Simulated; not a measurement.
The numbers below are computed, except where a source is named.
All-electron atom: Ac+ in [Rn] 6d2 (not the ground configuration).

Level of theory: scalar-relativistic Kohn-Sham, PBE, spin-polarised, spherical densities, point nucleus; open shells are filled with parallel spins first (spin-orbit coupling, left out, can overturn this in heavy ions) (a radial shooting solver on a logarithmic mesh with Libxc functionals).

Energy parts (hartree):
| part | energy |
|---|---|
| total | -25703.6198 |
| kinetic | 29867.3167 |
| electron-nucleus | -64747.1180 |
| Hartree | 9620.9178 |
| exchange-correlation | -444.7362 |

Orbitals (lengths in bohr, moments of r in powers of bohr; <r^-3> diverges for s and p1/2):
orbital  occ.  eigenvalue (hartree)      <r^2>  <r^-3>       <r^4>
1s down     1             -3936.927  0.0002867       -   2.325e-07
1s up       1             -3936.927  0.0002867       -   2.325e-07
2s up       1             -726.9116   0.004304       -  0.00003237
2s down     1             -726.9108   0.004304       -  0.00003237
2p up       3             -610.1278   0.003791   41340  0.00002864
2p down     3             -610.1272   0.003791   41340  0.00002864
3s up       1             -181.3920    0.02758       -    0.001146
3s down     1             -181.3917    0.02758       -    0.001146
3p up       3             -148.7034    0.02926    9898    0.001340
3p down     3             -148.7031    0.02926    9898    0.001340
3d up       5             -118.9759    0.02431    1131    0.001031
3d down     5             -118.9754    0.02431    1131    0.001031
4s up       1             -45.19674     0.1286       -     0.02367
4s down     1             -45.19610     0.1286       -     0.02367
4p up       3             -34.51059     0.1492    2553     0.03252
4p down     3             -34.51001     0.1492    2553     0.03252
4d up       5             -23.28975     0.1639   263.7     0.04157
4d down     5             -23.28905     0.1639   263.7     0.04156
4f up       7             -11.21822     0.1688   57.67     0.05186
4f down     7             -11.21743     0.1688   57.67     0.05185
5s up       1              -9.82358     0.5695       -      0.4563
5s down     1              -9.82106     0.5696       -      0.4565
5p up       3              -6.60225     0.7264   571.4      0.7577
5p down     3              -6.59997     0.7266   571.3      0.7579
5d up       5              -3.11000      1.050   46.55       1.689
5d down     5              -3.10816      1.049   46.55       1.683
6s up       1              -1.66178      2.887       -       12.03
6s down     1              -1.64960      2.848       -       11.66
6p up       3              -0.91979      4.455   86.14       29.75
6p down     3              -0.89407      4.357   89.26       28.44
6d up       2              -0.26286      12.23   3.271       256.2
6d down     0              -0.21998      12.08   3.400       251.7

The highest occupied level is 6d up at -7.153 eV. Spin moment in Bohr magnetons: 2. The density falls to 0.001 e/bohr^3 at r = 4.66 bohr.

Time and hardware: the calculation behind this took 0.33 s on one thread (processor not recorded).
